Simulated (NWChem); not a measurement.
|  | SMILES | formula | geometry optimised at |
|---|---|---|---|
| A | F[SeH] | HSeF | B3LYP/6-31G* (spherical d) |
| B | [ZnH][I] | ZnHI | PBE0/def2-SVP |
| C | [NH2][Sn][F] | SnNH2F, singlet | PBE-D3(BJ)/def2-SVP |
| D | N#CC[SiH3] | C2H5NSi | PBE-D3(BJ)/def2-SVP |

Rank by lowest singlet excitation energy, lowest first, as NWChem gives it at B3LYP/def2-SVPD, full TDDFT; def2 core potentials past Kr. Flexible species stand in one conformer each, which need not be the lowest.

A (2.99 eV), C (4.64 eV), B (5.34 eV), D (7.15 eV)
